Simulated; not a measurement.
Relaxation of C$_{3}$H$_{12}$OSi$_{2}$ (18 atoms, charge 0, multiplicity 1), to a largest force component of 0.02 eV/Å in at most 40 steps.

The calculation used RKS PBE/STO-3G.

```xyz
18
Properties=species:S:1:pos:R:3
C 0.796 -2.551 -0.892
O 0.118 -1.254 -0.663
C 0.754 -0.512 0.347
C 0.172 0.842 0.601
Si 0.060 1.993 -0.866
Si -1.673 0.762 1.181
H 0.753 -3.122 0.003
H 0.233 -3.003 -1.700
H 1.784 -2.344 -1.195
H 1.833 -0.351 0.085
H 0.779 -1.107 1.305
H 0.686 1.340 1.415
H 1.391 2.196 -1.383
H -0.830 1.542 -1.945
H -0.400 3.335 -0.422
H -2.141 2.117 1.644
H -1.736 -0.112 2.371
H -2.617 0.241 0.167
```

Task: Where does it end, and by what steps?

Result: The forces met the threshold. Limits of this set-up: minimal basis. After 6 steps the energy has fallen by 0.733 eV; H16 moved furthest, 0.20 Å.

| step | energy less start (eV) | largest force component (eV/Å) | accepted |
| --- | --- | --- | --- |
| 0 | 0.0000 | 3.643 | yes |
| 1 | -0.6197 | 0.933 | yes |
| 2 | -0.7185 | 0.317 | yes |
| 3 | -0.7246 | 0.273 | yes |
| 4 | -0.7315 | 0.047 | yes |
| 5 | -0.7320 | 0.060 | yes |
| 6 | -0.7331 | 0.007 | yes |

```xyz
18
Properties=species:S:1:pos:R:3
C 0.718 -2.448 -0.897
O 0.026 -1.166 -0.682
C 0.775 -0.456 0.383
C 0.067 0.919 0.628
Si 0.145 2.012 -0.918
Si -1.702 0.674 1.261
H 0.739 -3.088 0.022
H 0.152 -2.985 -1.690
H 1.776 -2.316 -1.241
H 1.846 -0.300 0.080
H 0.794 -1.065 1.328
H 0.641 1.428 1.427
H 1.510 2.073 -1.420
H -0.723 1.508 -1.970
H -0.283 3.362 -0.577
H -2.235 1.952 1.712
H -1.709 -0.251 2.385
H -2.573 0.157 0.218
```

Whether the end is a true minimum wasn't checked by a vibrational analysis.

The run took 27 s on 1 thread of Arm Neoverse V1, on a shared host, peak memory 0.12 GiB.
